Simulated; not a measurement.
Other settings, tried on Mo2(O2CCF3)4 (Mo₂C₈O₈F₁₂).

```yaml
crystal:
  periodic: [false, false, false]
  atoms:
    - {symbol: Mo, position_ang: [0.981765, -0.029053, -0.391379]}
    - {symbol: Mo, position_ang: [-0.983065, 0.100518, 0.370565]}
    - {symbol: O, position_ang: [1.607105, 1.594396, 0.759481]}
    - {symbol: C, position_ang: [0.725691, 2.135008, 1.506471]}
    - {symbol: C, position_ang: [1.156754, 3.288434, 2.428795]}
    - {symbol: F, position_ang: [1.545257, 2.777638, 3.617809]}
    - {symbol: F, position_ang: [2.184766, 3.964362, 1.896665]}
    - {symbol: F, position_ang: [0.137152, 4.133752, 2.638892]}
    - {symbol: O, position_ang: [-0.483156, 1.732336, 1.569290]}
    - {symbol: O, position_ang: [0.528717, 1.261388, -1.965920]}
    - {symbol: C, position_ang: [-0.665662, 1.707358, -2.010112]}
    - {symbol: C, position_ang: [-1.062538, 2.612432, -3.189279]}
    - {symbol: F, position_ang: [-2.047931, 3.449482, -2.834527]}
    - {symbol: F, position_ang: [-0.010537, 3.327626, -3.613204]}
    - {symbol: F, position_ang: [-1.498324, 1.840547, -4.208887]}
    - {symbol: O, position_ang: [-1.561396, 1.398857, -1.155818]}
    - {symbol: O, position_ang: [0.483168, -1.665068, -1.585544]}
    - {symbol: C, position_ang: [-0.724589, -2.070355, -1.519909]}
    - {symbol: C, position_ang: [-1.120135, -3.317686, -2.329092]}
    - {symbol: F, position_ang: [-0.389586, -3.407529, -3.449792]}
    - {symbol: F, position_ang: [-2.420234, -3.279957, -2.654352]}
    - {symbol: F, position_ang: [-0.894967, -4.417721, -1.577981]}
    - {symbol: O, position_ang: [-1.606589, -1.527182, -0.775423]}
    - {symbol: O, position_ang: [1.560716, -1.326076, 1.136772]}
    - {symbol: C, position_ang: [0.666382, -1.630757, 1.993684]}
    - {symbol: C, position_ang: [1.027709, -2.631974, 3.104642]}
    - {symbol: F, position_ang: [2.336496, -2.575132, 3.388563]}
    - {symbol: F, position_ang: [0.325385, -2.376595, 4.218288]}
    - {symbol: F, position_ang: [0.730745, -3.880951, 2.684528]}
    - {symbol: O, position_ang: [-0.529100, -1.188099, 1.946762]}
basis:
  gaussian: {orbitals: def2-TZVPP, fitting: {mean_field: def2-universal-jkfit}}
magnetization: {spin_polarized: true, initial_magnetization: 2}
hamiltonian: {xc: {name: PBE0}}
scf: {omitted_lower_state_checks: [starts]}
```

```sh
$ dft run in.yaml --threads 2 --pin off --events-out ev --progress --plain --max-ram 32768MiB --backend cuda --devices 0, --max-vram 18GiB
```

Output, abridged:

```
Functional definition: PBE0
2650 factors; integrals over basis functions are off by at most 1.6e0 eV
mean field evaluation 1: about -60939.9350 eV, gradient 8.7e1 eV
mean field evaluation 2: about -60908.5737 eV, gradient 1.3e2 eV
mean field evaluation 4: about -60961.6812 eV, gradient 5.1e0 eV
mean field evaluation 8: about -60961.7799 eV, gradient 4.0e-1 eV
mean field evaluation 16: about -60961.7719 eV, gradient 1.5e-3 eV
mean field -60961.77192244 eV, -2240.3037967767 hartree, gradient 3.7e-5 eV, S^2 2.004658; 0 other end points of the search recorded, 0 dependent functions left out
reference -60961.77198135 eV, -2240.3037989414 hartree; 125, 123 occupied and 855, 857 virtual orbitals, 2650 factors
Total energy: -60961.77198135 eV, -2240.3037989414 hartree
Checks for a lower state left out: starts
```

Run time 19 s (2 threads of AMD EPYC 7R13 on a shared host and a share (18 GiB) of an NVIDIA H100 80GB HBM3), peak host memory 1.8 GiB.

In the def2 sets Mo takes a core potential; there is no spin–orbit coupling.
